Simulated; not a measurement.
Results at the PBE0-D4/def2-TZVP geometry: HOMO energy (PBE/def2-TZVPP) -6.94 eV; ideal-gas entropy at 298 K and 1 bar (rigid rotor, harmonic PBE0-D4/def2-TZVP) 326 J/(mol·K); HOMO–LUMO gap (PBE/def2-TZVPP) 6.83 eV.

Each molecule was computed in one conformer, which needn't be the lowest.

Which molecule gave them?
A. `[OH][GeH]1[NH][AlH]1`
B. `C#CSB[SiH2]C`
C. `[I][Al]1[CH2][AlH]1`
D. `C[SiH2]CF`

D. The others give `C#CSB[SiH2]C`: -6.25, 379, 3.39; `[OH][GeH]1[NH][AlH]1`: -5.53, 328, 3.55; `[I][Al]1[CH2][AlH]1`: -5.08, 356, 2.13.

Wall times of runs on species here: PBE0-D4/def2-TZVP vibrational analysis (4 runs), 2.4 to 4.9 min each. They ran on 2 to 4 threads of Arm Neoverse V1 or Arm Neoverse V2 (where recorded). Some shared hosts; development build.
